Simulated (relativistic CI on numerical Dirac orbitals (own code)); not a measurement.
## Sensitivity of the levels of Mc48+ to α and to the nuclear radius

Computed by Dirac-Coulomb-Breit CI, separate exchange-only KLI orbitals for each configuration, derivatives by finite differences, unscaled Slater integrals, QED left out (own radial code, finite nucleus).

Configuration list (outside the closed core [Kr] 4d10 4f14): 5s²5p⁵, 5s²5p⁴5d, 5s5p⁶, 5s²5p³5d², 5s²5p⁴5f, 5s5p⁵5d, 5s²5p³5f², 5s5p⁵5f. Levels of other configurations are missing.

With x = (α/α₀)² − 1 an excitation energy changes as ω = ω₀ + qx; K = 2q/ω₀ is the relative enhancement. Terms are leading LS components, so labels can repeat. The field-shift factor is F = δν/δ⟨r²⟩ for the transition from the lowest level.

Lowest level 5s²5p⁵ ²P°3/2.

```csv
Level,ω₀ (cm⁻¹),q (cm⁻¹),F (GHz/fm²)
5s²5p⁴5d ²D3/2,1426901,86780,444
5s²5p⁴5d ⁴D5/2,1453494,95280,445
5s²5p⁴5d ⁴P1/2,1457572,95440,399
5s²5p⁴5d ²F7/2,1464457,88000,437
5s²5p⁴5d ²D3/2,1532182,93390,450
5s²5p⁴5d ²F7/2,1839097,506500,629
5s²5p⁴5d ⁴F9/2,1845067,505800,625
5s²5p⁴5d ²P1/2,1887901,522200,458
5s²5p⁴5d ²D5/2,1948240,507200,654
5s²5p⁴5d ²P3/2,2001687,515300,624
5s²5p⁴5d ²D5/2,2031913,519000,593
5s²5p⁵ ²P°1/2,2547135,4.685e+06,-11700
5s²5p³5d² ⁴F°3/2,2872559,201000,802
5s²5p³5d² ⁴F°5/2,2902380,209600,774
5s²5p³5d² ⁴D°1/2,2903176,211800,723
5s²5p³5d² ²G°7/2,2906280,203100,823
5s²5p³5d² ²P°3/2,2968830,213000,801
5s²5p³5d² ⁴G°9/2,3278954,616100,1010
5s²5p³5d² ²F°7/2,3290961,619600,982
5s²5p³5d² ⁴D°5/2,3318362,621300,997
5s²5p³5d² ⁴P°1/2,3334239,634900,884
5s²5p³5d² ²H°11/2,3334817,620600,1030
5s²5p³5d² ⁴D°3/2,3338071,635400,866
```

At this charge energies of transitions that change n are usually good to better than 1 %, and those within a shell (Δn = 0) to a few per cent.

(1) Which transition from the lowest level has the largest |K|?

Results:

(1) 5s²5p⁵ ²P°1/2 at 2547135 cm⁻¹, K = 3.68.
